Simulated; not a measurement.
Fl I, configuration [Rn] 5f14 6d10 7s1 7p2 7d1 (a chosen configuration; the ground configuration is not known). Calculated with a radial shooting solver on a logarithmic mesh with Libxc functionals: scalar-relativistic Kohn-Sham, LDA (Slater exchange, Perdew-Wang correlation), spin-unpolarised, spherical densities, point nucleus.

Normalised radial functions P(r) = r R(r), r in bohr:

r,6d,7s
0.002559,0.0004,0.0823
0.003638,0.0009,0.0786
0.005173,0.0023,0.0636
0.007356,0.0055,0.0330
0.01046,0.0129,-0.0145
0.01487,0.0289,-0.0707
0.02115,0.0609,-0.1112
0.03007,0.1164,-0.0958
0.04276,0.1911,0.0016
0.0608,0.2442,0.1297
0.08645,0.1846,0.1344
0.1239,-0.0577,-0.0732
0.1762,-0.3093,-0.2121
0.2505,-0.1995,0.0427
0.3562,0.2846,0.2930
0.5065,0.4501,-0.0634
0.7202,-0.1197,-0.4330
1.024,-0.7941,-0.0117
1.456,-0.9042,0.6681
2.07,-0.5699,0.7963
2.944,-0.2212,0.4572
4.186,-0.0497,0.1385
5.952,-0.0055,0.0198
8.464,-0.0002,0.0011
12.03,0.0000,0.0000
17.11,0.0000,0.0000
24.33,0.0000,0.0000

6d: eigenvalue -22.998 eV, 3 radial nodes at r = 0.116, 0.293, 0.682 bohr, <r> = 1.52 bohr, 90 % of the charge inside 2.26 bohr. 7s: eigenvalue -21.107 eV, 6 radial nodes at r = 0.00950, 0.0426, 0.112, 0.241, 0.487, 1.03 bohr, <r> = 2.09 bohr, 90 % of the charge inside 3.00 bohr.

The run behind this took 0.23 s on one thread of Arm Neoverse V2. The host was shared with other jobs.
